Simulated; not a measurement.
Gas-phase electronic energies from the program, PBE0-D4/def2-TZVP geometries. CBS: MP2 limit from def2 TZ/QZ plus the TZ coupled-cluster correction, frozen cores. Functionals use def2-TZVPP. B3LYP here is the variant with VWN-RPA as its local correlation; programs differ in this. HSE06 is defined as in plane-wave codes. For Ge outer-core shells are correlated without core-valence functions, which leaves a few kJ/mol of doubt a bond. Scalar relativity is left out up to krypton. One conformer a species, not always the lowest. Close contacts that the SMILES don't draw, and that count in the energies: Ge···O 2.15 Å in `CC(=O)[O][Ge]([F])([F])[F]`.

Reaction (ligand exchange at a Ge–C bond): `C[C](C)(C)[Ge]([F])([F])[F]` + `CC(=O)O` → `CC(=O)[O][Ge]([F])([F])[F]` + `CC(C)C`

Problem. Is it downhill or uphill in electronic energy at CCSD(T)/CBS, and by how much? (Best estimate.)

Solution. The program gave: Downhill: ΔE = -0.13 eV.

Problem. What do these levels give: B97M-V, r2SCANh-D4, r2SCAN0-D4, HSE06-D4, BHLYP-D4, ωB97M-V, PBE-QIDH, r2SCAN, B3LYP, r2SCANh, CCSD/def2-SVP, MP2/CBS(def2)? (An estimate is asked.)

Solution. The program gave: B97M-V -0.33, r2SCANh-D4 -0.25, r2SCAN0-D4 -0.25, HSE06-D4 -0.16, BHLYP-D4 -0.17, ωB97M-V -0.19, PBE-QIDH -0.25, r2SCAN -0.27, B3LYP -0.19, r2SCANh -0.27, CCSD/def2-SVP -0.15, MP2/CBS(def2) -0.09 eV.

Largest T1 diagnostic among the species: 0.015.

In def2-TZVPP, CCSD(T) changes the Hartree–Fock value by +0.09 eV (the triples alone add −0.01 eV) and MP2 changes it by +0.12 eV. From PBE to PBE0 (25 % exact exchange), in def2-TZVPP and without D4, ΔE moves by −0.03 eV.

Wall-clock times of runs on species here (8 to 17 atoms): BHLYP-D4/def2-TZVPP single point (4 runs), 1.1 to 10 s each on 2 to 4 threads, plus one NVIDIA H100 GPU for 2 of the runs; PBE0-D4/def2-TZVP vibrational analysis (3 runs), 43 s to 2.4 min each on 2 to 4 threads, plus one NVIDIA H100 GPU for one of the runs. They ran on AMD EPYC 7R13 or Intel Xeon 6975P-C (where recorded). Some hosts and some GPUs were shared, so the times are rough. The program was a development build.
